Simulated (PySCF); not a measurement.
Several orderings of computed values.

Species are written as SMILES; each is one conformer at its optimised geometry, gas phase (atoms past krypton carry core potentials, spin–orbit coupling is left out); the electronic structure was computed with PySCF and density fitting.

The conformers computed, where there is a choice (atom-mapped SMILES and torsion angles):
- `[CH3:1][S:2]/[CH:3]=[CH:4]\[F:5]`: C1–S2–C3–C4 2°
- `[CH3:1][C:2]([CH3:3])([CH3:4])[SiH2:5][CH2:6][NH2:7]`: C1–C2–Si5–C6 -48°, C2–Si5–C6–N7 -55°, H–N7–C6–Si5 179°, H–N7–C6–Si5 -63°
- `[CH2:1]=[C:2]([F:3])[S:4][CH3:5]`: C1–C2–S4–C5 -142°
- `[CH3:1][C:2](=[S:3])[CH2:4][F:5]`: C1–C2–C4–F5 -1°

(1) Rank by lowest singlet excitation, highest first (TDDFT CAM-B3LYP/def2-SVPD at PBE0-D3(BJ)/def2-SVP geometries).
A. `[CH3][Be][Se]C`
B. `CC(C)(C)[SiH2]CN`
C. `C[C@@H]1S[C@H]1F`
D. `[OH][Ag]<-[P](F)(F)F`
E. `CS/C=C\F`

(2) Rank by HOMO–LUMO gap, lowest first (CAM-B3LYP/def2-SVPD at PBE0-D3(BJ)/def2-SVP geometries).
A. `CC(C)(C)[SiH2]CN`
B. `[Se](C)[Be][CH3]`
C. `C=C(SC)F`
D. `CS/C=C\F`
E. `C[C@@H]1S[C@H]1F`

(3) Give the two extremes of that set in kcal/mol.

(4) Rank by vertical ionisation energy, highest first (ΔSCF CAM-B3LYP/def2-SVPD at PBE0-D3(BJ)/def2-SVP geometries).
A. `F/C=C\SC`
B. `C(SC)(=C)F`
C. `CC(=S)CF`
D. `[OH][Ag]<-[P](F)(F)F`

(5) Give the two extremes of that set in kJ/mol.

(6) Rank by electronic spatial extent ⟨r²⟩ about the centre of nuclear charge, highest first (CAM-B3LYP/def2-SVPD at PBE0-D3(BJ)/def2-SVP geometries).
A. `C=C(F)SC`
B. `CS/C=C\F`
C. `[CH3][Be][Se]C`
D. `CC(=S)CF`

(7) Give the two extremes of that set in Å².

(8) Rank by static isotropic polarisability, highest first (CAM-B3LYP/def2-SVPD at PBE0-D3(BJ)/def2-SVP geometries).
A. `CC(C)(C)[SiH2]CN`
B. `[OH][Ag]<-[P](F)(F)F`
C. `CC(=S)CF`
D. `[CH3][Be][Se]C`

(9) Rank by HOMO energy, lowest first (CAM-B3LYP/def2-SVPD at PBE0-D3(BJ)/def2-SVP geometries).
A. `C(=S)(CF)C`
B. `CC(C)(C)[SiH2]CN`
C. `[OH][Ag]<-[P](F)(F)F`
D. `C[C@@H]1S[C@H]1F`

Answers

(1) B (6.12 eV), E (5.37 eV), C (5.02 eV), D (4.64 eV), A (4.35 eV).

(2) B (7.90 eV), D (8.57 eV), C (8.74 eV), E (9.21 eV), A (9.46 eV).

(3) `[CH3][Be][Se]C`: 182 kcal/mol; `CC(C)(C)[SiH2]CN`: 218 kcal/mol.

(4) D (9.43 eV), C (9.00 eV), B (8.88 eV), A (8.40 eV).

(5) `CS/C=C\F`: 811 kJ/mol; `[OH][Ag]<-[P](F)(F)F`: 909 kJ/mol.

(6) C (663 bohr²), D (589 bohr²), B (553 bohr²), A (540 bohr²).

(7) `C=C(F)SC`: 151 Å²; `[CH3][Be][Se]C`: 186 Å².

(8) A (98.4 au), D (70.3 au), C (60.2 au), B (57.9 au).

(9) C (-8.56 eV), D (-8.42 eV), B (-8.29 eV), A (-8.08 eV).

Run times: 7 timed runs behind this (TDDFT CAM-B3LYP/def2-SVPD; inputs of 7 to 22 atoms) needed 12 s to 8.3 min of wall time each (median 40 s), on one thread of Arm Neoverse N1 (where recorded). Some hosts were shared with other jobs.
